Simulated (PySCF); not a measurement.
H$_{6}$AlNO$_{2}$SSi (SMILES N[SiH2][S][Al]([OH])[OH]), singlet, at the geometry of the source list.

PySCF was given this input:
```python
from pyscf import gto, scf, dft, solvent

mol = gto.M(
    atom='''
Si    1.319600   -0.445300    0.984000
N     1.535100    0.041900   -0.657200
S    -0.328400    0.516100    2.012500
Al   -1.442200    0.303200    0.119700
O    -1.528200    1.570000   -0.929800
O    -1.978900   -1.214300   -0.221200
H     1.129200   -1.889600    0.924000
H     2.496100   -0.001700    1.713900
H     1.859300    0.979200   -0.840200
H     0.819600   -0.212700   -1.322500
H    -1.503200    2.403000   -1.372200
H    -2.378100   -2.049700   -0.410900
''',
    basis='6-31g',
    charge=0,
    spin=0,
    verbose=4,
)

mf = dft.RKS(mol)
mf.xc = 'm062x'
mf = mf.ddCOSMO()
mf.with_solvent.eps = 2.3741
mf.kernel()
```

Estimate the HOMO energy that PySCF with M062X/6-31G, ddCOSMO(toluene) returns for this input.

-8.27 eV

What nuclear repulsion energy does M062X/6-31G, ddCOSMO(toluene) give?

449.8209 Eh

What Mulliken (on the basis functions themselves) charges in atom order does M062X/6-31G, ddCOSMO(toluene) give?

Si1 0.67, N2 -1.00, S3 -0.51, Al4 1.33, O5 -0.97, O6 -0.98, H7 -0.07, H8 -0.08, H9 0.36, H10 0.35, H11 0.45, H12 0.45

Estimate the HOMO-LUMO gap that M062X/6-31G, ddCOSMO(toluene) returns for this input.

8.54 eV
